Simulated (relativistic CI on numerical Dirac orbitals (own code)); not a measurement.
**Radial parameters of Fr20+**

Method of calculation: Dirac-Coulomb-Breit CI, separate exchange-only KLI orbitals for each configuration, model QED (radiative potential, 1s self-energy scaled to tabulated hydrogen-like ionisation energies), unscaled Slater integrals (own radial code, finite nucleus).

Slater integrals F^k, G^k are unscaled and averaged over j, outside the closed core [Kr] 4d10; ζ comes from projecting the Hamiltonian with its Breit term on Σ l·s of the shell.

- 4f¹⁴5s²5p⁵: ζ(5p) = 234390 cm⁻¹; <r>(5p) = 0.7718, <r^2>(5p) = 0.6654 (bohr units).
- 4f¹⁴5s²5p⁴5d: F^2(5p,5p) = 137550, ζ(5p) = 235220, F^2(5p,5d) = 127450, G^1(5p,5d) = 158210, G^3(5p,5d) = 101040, ζ(5d) = 24259 cm⁻¹; <r>(5p) = 0.7711, <r^2>(5p) = 0.6642, <r>(5d) = 0.8574, <r^2>(5d) = 0.8244 (bohr units).
- 4f¹⁴5s5p⁵5d: G^1(5s,5p) = 177520, ζ(5p) = 234360, G^2(5s,5d) = 116330, F^2(5p,5d) = 127490, G^1(5p,5d) = 158280, G^3(5p,5d) = 101080, ζ(5d) = 24240 cm⁻¹; <r>(5s) = 0.7084, <r^2>(5s) = 0.559, <r>(5p) = 0.7707, <r^2>(5p) = 0.6636, <r>(5d) = 0.857, <r^2>(5d) = 0.8237 (bohr units).

In this model ζ of a weakly bound d, f or g electron outside closed shells comes out too small, for d by up to a factor of two or three and at times with the wrong sign; that of an outer p electron is too small as well.

Averages of the first 10 configurations, taken without configuration mixing, which lowers the lowest level and can move excited configurations by several eV; other configurations of the list can lie among them:

```
Configuration  Parity  States  Average energy above the lowest level (eV)
   4f¹⁴5s²5p⁵     odd       6                                        15.4
    4f¹⁴5s5p⁶    even       2                                       107.5
 4f¹⁴5s²5p⁴5d    even     150                                       121.4
  4f¹⁴5s5p⁵5d     odd     120                                       211.0
 4f¹⁴5s²5p⁴5f     odd     210                                       230.4
   4f¹³5s²5p⁶     odd      14                                       158.3
  4f¹⁴5s5p⁵5f    even     168                                       320.5
 4f¹⁴5s²5p⁴5g    even     270                                       317.1
 4f¹⁴5s²5p⁴6s    even      30                                       219.4
    4f¹⁴5p⁶5d    even      10                                       306.9
```

Timing: the calculation behind this took 3.6 s of wall time on one thread of Intel Xeon Platinum 8259CL (Skylake/Cascade Lake). The host was shared, so the time is rough.
